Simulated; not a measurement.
Se IV, configuration [Ar] 3d10 4s2 4p0.75 5s0.25 (fractional occupations, a model configuration). All-electron calculation, Dirac Kohn-Sham, LDA (Slater exchange, Perdew-Wang correlation), spin-unpolarised, spherical densities, finite nucleus; open shells are shared between the two j in proportion to 2j + 1; Fermi nuclear charge, rms radius 4.14 fm. Program: a radial shooting solver on a logarithmic mesh with Libxc functionals.

Unscreened Slater integrals over Kohn-Sham orbitals (eV). Large and small components are both included. Empty in this configuration: 4d3/2.

integral           value
F0(5s1/2,5s1/2)   6.6924
F0(5s1/2,4p3/2)   8.1385
G1(5s1/2,4p3/2)  0.87851
F0(5s1/2,4p1/2)   8.1589
G1(5s1/2,4p1/2)  0.85716
F0(5s1/2,4s1/2)   8.3289
G0(5s1/2,4s1/2)  0.55195
F0(5s1/2,4d3/2)   7.5438
G2(5s1/2,4d3/2)   2.1494
F0(4p3/2,4p3/2)   13.087
F2(4p3/2,4p3/2)   6.9508
F0(4p3/2,4p1/2)   13.179
G2(4p3/2,4p1/2)   6.9931
F0(4p3/2,4s1/2)   13.945
G1(4p3/2,4s1/2)   9.3596
F0(4p3/2,4d3/2)   10.667
F2(4p3/2,4d3/2)   5.1179
G1(4p3/2,4d3/2)   6.0891
G3(4p3/2,4d3/2)   3.7306
F0(4p1/2,4p1/2)   13.273
F0(4p1/2,4s1/2)   14.061
G1(4p1/2,4s1/2)   9.5123
F0(4p1/2,4d3/2)   10.711
G1(4p1/2,4d3/2)   6.0071
F0(4s1/2,4s1/2)   15.040
F0(4s1/2,4d3/2)   11.070
G2(4s1/2,4d3/2)   3.9632
F0(4d3/2,4d3/2)   9.3156
F2(4d3/2,4d3/2)   4.8507

The calculation behind this needed 0.17 s (wall time) on one thread (processor not recorded).
